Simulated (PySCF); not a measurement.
Family: lone-pair M6O8 cages. Isolated molecules, 0 K electronic values unless said otherwise. Each species was relaxed from one start; no search for lower structures was made at this level. In the def2 sets, heavy atoms carry core potentials. Strings in code marks are SMILES.

Computed with PBE-D3(BJ)/def2-SVP // PBE0-D3(BJ)/def2-SVP (PySCF). 

| species | HOMO (eV) | LUMO (eV) |
|---|---|---|
| Sn6O4(OH)4 | -5.12 | -1.16 |
| Sn6O4(OCH3)4 | -5.19 | -1.15 |
| Pb6O4(OH)4 | -4.89 | -0.89 |
| [Bi6O8]2+ | -13.20 | -9.55 |
